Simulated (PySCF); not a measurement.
PySCF input (CCSD(T)/cc-pVDZ):

```python
from pyscf import gto, scf, mp, cc as ccmod

mol = gto.M(
    atom='''
    S    -0.99245769    0.02474353    0.46498964
    S     0.89364365    0.03051785   -0.48028129
    H     1.58102472   -0.88418214    0.24466650
    ''',
    basis='cc-pvdz',
    charge=-1,
    spin=0,
    verbose=4,
)

mf = scf.RHF(mol)
mf.conv_tol = 1e-10
mf.max_cycle = 100
mf.kernel()
mp2 = mp.MP2(mf, frozen=10).run()
cc = ccmod.CCSD(mf, frozen=10)
cc.max_cycle = 100
cc.kernel()
et = cc.ccsd_t()
print(f'E(CCSD(T)) = {cc.e_tot + et:.9f}')
```

Output:

```
PySCF version 2.14.0

[INPUT] verbose = 4
[INPUT] num. atoms = 3
[INPUT] num. electrons = 34
[INPUT] charge = -1
[INPUT] spin (= nelec alpha-beta = 2S) = 0
[INPUT] symmetry False subgroup None
[INPUT] Mole.unit = angstrom
[INPUT] Symbol           X                Y                Z      unit          X                Y                Z       unit  Magmom
[INPUT]  1 S     -0.992457690000   0.024743530000   0.464989640000 AA   -1.875473224318   0.046758495055   0.878703070360 Bohr   0.0
[INPUT]  2 S      0.893643650000   0.030517850000  -0.480281290000 AA    1.688741751457   0.057670378411  -0.907600100853 Bohr   0.0
[INPUT]  3 H      1.581024720000  -0.884182140000   0.244666500000 AA    2.987703716967  -1.670862088832   0.462352676856 Bohr   0.0

nuclear repulsion = 73.5547723954228
number of shells = 13
number of NR pGTOs = 89
number of NR cGTOs = 41
basis = cc-pvdz
ecp = {}

******** <class 'pyscf.scf.hf.RHF'> ********
method = RHF
initial guess = minao
damping factor = 0
level_shift factor = 0
DIIS = <class 'pyscf.scf.diis.CDIIS'>
diis_start_cycle = 1
diis_space = 8
diis_damp = 0
SCF conv_tol = 1e-10
SCF conv_tol_grad = None
SCF max_cycles = 100
direct_scf = True
direct_scf_tol = 1e-13
Set gradient conv threshold to 1e-05
Initial guess from minao.
init E= -795.488545858832
  HOMO = -0.218029943317159  LUMO = -0.00793733524853302  gap/eV = 5.71691
cycle= 1 E= -795.616736464712  delta_E= -0.128  |g|= 0.308  |ddm|= 1.61
  HOMO = -0.0128126255438268  LUMO = 0.321482298294807  gap/eV = 9.09663
cycle= 2 E= -795.651321018508  delta_E= -0.0346  |g|= 0.125  |ddm|= 0.593
  HOMO = -0.0612750130322457  LUMO = 0.341783188657525  gap/eV = 10.96777
cycle= 3 E= -795.656416665676  delta_E= -0.0051  |g|= 0.0245  |ddm|= 0.154
  HOMO = -0.0641218934740539  LUMO = 0.343401441542465  gap/eV = 11.08927
cycle= 4 E= -795.65682857393  delta_E= -0.000412  |g|= 0.00808  |ddm|= 0.0413
  HOMO = -0.0641345798194157  LUMO = 0.344595060262181  gap/eV = 11.12210
cycle= 5 E= -795.656874667464  delta_E= -4.61e-05  |g|= 0.00197  |ddm|= 0.0166
  HOMO = -0.0643454963457155  LUMO = 0.344488558600221  gap/eV = 11.12494
cycle= 6 E= -795.65687811044  delta_E= -3.44e-06  |g|= 0.000694  |ddm|= 0.00476
  HOMO = -0.0643624663047158  LUMO = 0.344523154159281  gap/eV = 11.12634
cycle= 7 E= -795.656878515596  delta_E= -4.05e-07  |g|= 0.000202  |ddm|= 0.00176
  HOMO = -0.064398528615182  LUMO = 0.34452262058766  gap/eV = 11.12731
cycle= 8 E= -795.656878556216  delta_E= -4.06e-08  |g|= 4.3e-05  |ddm|= 0.00068
  HOMO = -0.0643938835979041  LUMO = 0.34453055606907  gap/eV = 11.12740
cycle= 9 E= -795.656878558147  delta_E= -1.93e-09  |g|= 1.27e-05  |ddm|= 0.000151
  HOMO = -0.0643950386194359  LUMO = 0.344529439779998  gap/eV = 11.12740
cycle= 10 E= -795.65687855833  delta_E= -1.83e-10  |g|= 4.77e-06  |ddm|= 4.61e-05
  HOMO = -0.0643946628417358  LUMO = 0.344529691860284  gap/eV = 11.12740
cycle= 11 E= -795.656878558369  delta_E= -3.9e-11  |g|= 2.04e-06  |ddm|= 2.18e-05
  HOMO = -0.064394581777949  LUMO = 0.34452962110393  gap/eV = 11.12739
Extra cycle  E= -795.656878558372  delta_E= -2.96e-12  |g|= 1.27e-06  |ddm|= 6e-06
converged SCF energy = -795.656878558372

******** <class 'pyscf.mp.mp2.RMP2'> ********
nocc = 7, nmo = 31
frozen orbitals 10
E(RMP2) = -795.917906401238  E_corr = -0.261027842866633
E(SCS-RMP2) = -795.913402612715  E_corr = -0.25652405434318
E_corr(same-spin) = -0.065433873573207
E_corr(oppo-spin) = -0.195593969293426

******** <class 'pyscf.cc.ccsd.CCSD'> ********
CC2 = 0
CCSD nocc = 7, nmo = 31
frozen orbitals 10
max_cycle = 100
direct = 0
conv_tol = 1e-07
conv_tol_normt = 1e-05
diis_space = 6
diis_start_cycle = 0
diis_start_energy_diff = 1e+09
Init t2, MP2 energy = -795.917906400045  E_corr(MP2) -0.261027841673102
Init E_corr(CCSD) = -0.261027841674522
cycle = 1  E_corr(CCSD) = -0.281917602213489  dE = -0.0208897605  norm(t1,t2) = 0.0429954
cycle = 2  E_corr(CCSD) = -0.287960212298667  dE = -0.00604261009  norm(t1,t2) = 0.0147141
cycle = 3  E_corr(CCSD) = -0.29022369892414  dE = -0.00226348663  norm(t1,t2) = 0.00632511
cycle = 4  E_corr(CCSD) = -0.290552389874405  dE = -0.00032869095  norm(t1,t2) = 0.00171765
cycle = 5  E_corr(CCSD) = -0.290462327877156  dE = 9.00619972e-05  norm(t1,t2) = 0.000966484
cycle = 6  E_corr(CCSD) = -0.290449007180195  dE = 1.3320697e-05  norm(t1,t2) = 0.000308167
cycle = 7  E_corr(CCSD) = -0.290457598739774  dE = -8.59155958e-06  norm(t1,t2) = 0.000122136
cycle = 8  E_corr(CCSD) = -0.290457860052638  dE = -2.61312864e-07  norm(t1,t2) = 3.36583e-05
cycle = 9  E_corr(CCSD) = -0.290457727573008  dE = 1.3247963e-07  norm(t1,t2) = 1.48893e-05
cycle = 10  E_corr(CCSD) = -0.290457469866319  dE = 2.57706688e-07  norm(t1,t2) = 5.81477e-06
cycle = 11  E_corr(CCSD) = -0.290457341572334  dE = 1.28293985e-07  norm(t1,t2) = 2.68449e-06
cycle = 12  E_corr(CCSD) = -0.290457336549871  dE = 5.02246261e-09  norm(t1,t2) = 1.29263e-06
CCSD converged
E(CCSD) = -795.9473358949216  E_corr = -0.2904573365498713
CCSD(T) correction = -0.00725508962260902
E(CCSD(T)) = -795.954590985
```

It need not be the lowest isomer of its formula. Whether it binds its extra electron was not tested at this geometry.
